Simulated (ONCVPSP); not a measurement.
## How hard is this selenium (Se) ONCV potential?

| Property | Result |
| --- | --- |
| Element | Se (Z = 34) |
| Generator | ONCVPSP 4.0.1 |
| Type | optimised norm-conserving Vanderbilt (ONCV) |
| Functional | PBE |
| Relativity | scalar-relativistic |
| Frozen core | [Ar] 3d10 |
| Valence charge | 6 |
| Reference configuration | 4s2 4p4 |
| Partial waves | 4s: rc 1.65 bohr, ncon 4, nbas 8, qcut 3.3 1/bohr, 2 projectors, debl 3.6 Ha; 4p: rc 1.40 bohr, ncon 3, nbas 8, qcut 5.2 1/bohr, 1 projector; d scattering state at 0.28 Ha: rc 1.60 bohr, ncon 4, nbas 9, qcut 6.4 1/bohr, 2 projectors, debl 3.4 Ha |
| Local potential | polynomial inside 0.95 bohr (lpopt 4, dvloc0 1 Ha) |
| Core correction | none |

Q: For each optimised wave give the share of its norm inside rc, the residual kinetic energy above qcut (Ha) and the cutoffs (Ha) for errors of 10, 1, 0.1 and 0.01 mHa per electron.

A:

```tsv
wave	norm inside rc	residual KE	10 mHa	1 mHa	0.1 mHa	0.01 mHa
4s	0.462	2.1e-02	7.6	53.1	65.2	86.8
s projector 2	0.097	1.6e-01	15.5	41.7	73.5	83.4
4p	0.148	1.3e-04	3.1	10.3	14.4	60.7
d projector 1	0.061	6.7e-04	9.5	19.1	101.5	124.8
d projector 2	0.136	1.9e-01	137.8	158.3	221.6	not reached
```

The occupied waves need 53 Ha and 65 Ha for 1 and 0.1 mHa. The cutoffs count occupied waves only; projector 2 of the d channel, the hardest unoccupied one, needs 158 Ha at the loose tolerance. Note: no bound ghost flagged; GHOST(+) flagged for s at 118.2 eV.

The ONCVPSP run behind this needed 3.6 s on one thread (processor not recorded).
